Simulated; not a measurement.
The gradient vanishes at this geometry of AlI2 (point group D∞h).

```xyz
3

Al     0.0000     0.0000     0.0000
I      0.0000     0.0000     2.5733
I      0.0000     0.0000    -2.5733
```
Charge 0, spin multiplicity 2.

Problem. A frequency calculation with PBE0/def2-TZVP with def2 ECPs, unrestricted as run follows. What does it show?

Solution. Saddle of order 2, 159i, 159i cm⁻¹. Modes (cm⁻¹): 159i, 159i, 128, 359. The lowest imaginary mode moves mainly Al1. Stepping along it and relaxing lowers the energy by 13.4 kcal/mol: the bonds are kept, in a shape that is bent, 120° (that point against this one: Al–I 2.49 against 2.57 Å; I–Al–I angle smaller by 60°), and the point group is then C2v (minimum). At the final point <S²> = 0.75. Spin–orbit coupling is left out, which matters for heavy atoms.
